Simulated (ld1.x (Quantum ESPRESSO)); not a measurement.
Results of a calculation; reference values are marked as such.
**Hardness and transferability of assorted potentials**

Generated with ld1.x 7.5 (TM, RRKJ, ultrasoft, PAW), atompaw 4.2 or ONCVPSP 4.0.1. The cutoff is in Ry: for ld1.x and atompaw files where the sum of valence levels is converged to 10 mRy in a Bessel basis, for ONCV files where the hardest occupied wave has 1 mHa per electron of residual kinetic energy. The error is the largest all-electron minus pseudo excitation energy over each file’s own four to seven test configurations (ionisations up to +4, promotions, holes and added fractions of an electron), all of which were solved. The labels leave out finer settings (local radius, basis sizes, second energies), which also bear on the numbers. Spin-polarised tests are not counted. The rows are a selection from randomly drawn settings: files with unsolved tests, undetermined cutoffs or missed reference levels are left out.

A true bound ghost makes a file unfit for plane-wave use even where its test errors are small: the radial tests pick states by their node count and pass the ghost by.

```tsv
element	potential	cutoff (Ry)	largest error (meV)	bound ghosts
N	PAW, PBEsol, non-relativistic, rc 1.10/2.20/1.80 (spd), local d, core correction yes, reference 2s2 2p3	15	-22	none
Nb	TM, LDA (PZ), scalar-relativistic, rc 3.30/1.20/1.70 (spd), local p, core correction no, reference 4p6 4d4 5s1 5p0	70	-80	s
Pt	TM semilocal, LDA (PZ), scalar-relativistic, rc 2.25/1.20/1.62 (spd), local p, core correction yes, reference 5p6 5d7 6s0 6p0	120	+72	none
Rn	TM, revPBE, scalar-relativistic, rc 1.35/1.65 (sp), local s, core correction yes, reference 6s2 6p5	110	-155	d
Rn	PAW, PBE, scalar-relativistic, rc 1.75/2.20/1.65 (spd), local smoothed, core correction yes, reference 5d10 6s2 6p6	55	+135	none
Ra	TM, PBEsol, fully relativistic, rc 4.20/2.75/4.20 (spd), local s, core correction yes, reference 6p6 6d0 7s2 7p0	15	-528	none
```

Question: Fill in the row for At: TM semilocal, LDA (PZ), scalar-relativistic, rc 1.60/1.75/1.40 (spd), local p, core correction no, reference 6s2 6p4.5.

Answer: cutoff 50 Ry, largest error +128 meV, bound ghosts: none.

Question: Fill in the row for N: RRKJ, PBE, scalar-relativistic, rc 0.75/1.30/1.20 (spd), local s, core correction yes, reference 2s2 2p1.

Answer: cutoff 110 Ry, largest error +234 meV, bound ghosts: none.

Question: Fill in the row for Mg: TM, PBE, scalar-relativistic, rc 2.30/2.55 (sp), local smoothed, core correction yes, reference 3s2 3p0.

Answer: cutoff 6 Ry, largest error +17 meV, bound ghosts: none.

Run times: 9 timed runs behind this needed 1.1 to 3.4 s of wall time each (median 2.5 s), on one thread (processor not recorded).
